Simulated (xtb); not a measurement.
HCl3HfO, charge -1, doublet, geometry from GFN2-xTB (such geometries of metal compounds can be far from the true shape) (the multiplicity is a formal guess).

The xtb input:
```
$ xtb coord --gfn 0 --chrg -1 --uhf 1 --json

# file coord
$coord
     -0.2594292180       0.1869693516       0.0560115579  hf
      3.6595915888       1.3615588033      -1.4062403381  cl
      0.8358621477      -0.4327850771       4.2130598863  cl
     -1.5078120780      -2.5533301740      -3.1515499830  cl
     -3.4380897788       1.6992610632       0.2931165341  o
     -4.6062868162       0.5615789831      -0.5173475243  h
$end
```

Task: What total energy does xtb 6.7.1 with GFN0-xTB give?

Result: -39.646164 Ry

Task: What partial charges in atom order does GFN0-xTB give?

Result: Hf1 0.99, Cl2 -0.48, Cl3 -0.47, Cl4 -0.49, O5 -0.88, H6 0.32
